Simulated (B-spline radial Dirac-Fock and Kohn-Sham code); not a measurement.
# Dipole and non-dipole photoemission parameters of Rn 3p3/2

System: the free radon atom, [Xe] 4f14 5d10 6s2 6p6; threshold 3538.0 eV (tabulated edge). These are calculated numbers from a radial atomic solver; the model is Dirac-Hartree-Slater photoionisation with a Latter tail; cross sections with all multipoles, angular parameters from the dipole term and its interference with E2.

For linearly polarised light dσ/dΩ = σ/(4π) [1 + β P₂(cos θ) + (δ + γ cos²θ) sin θ cos φ], with θ from the polarisation vector and φ the angle between the beam and the projection of the electron momentum on the plane normal to the polarisation.

```
hν (eV)  σ (kb)      β       γ      δ
   3830    78.9  0.800   0.319  0.164
   4550       ?      ?       ?      ?
 5414.7    42.8  1.481   0.025  0.016
   6360    31.3  1.583  -0.067  0.015
 8047.8    19.1  1.666  -0.013  0.021
 9251.7    14.1  1.692   0.104  0.026
  12000    7.80  1.715   0.448  0.035
```

Q: Give the values at 4550 eV.

A: σ = 58.8 kb, β = 1.284, γ = 0.243, δ = 0.040.
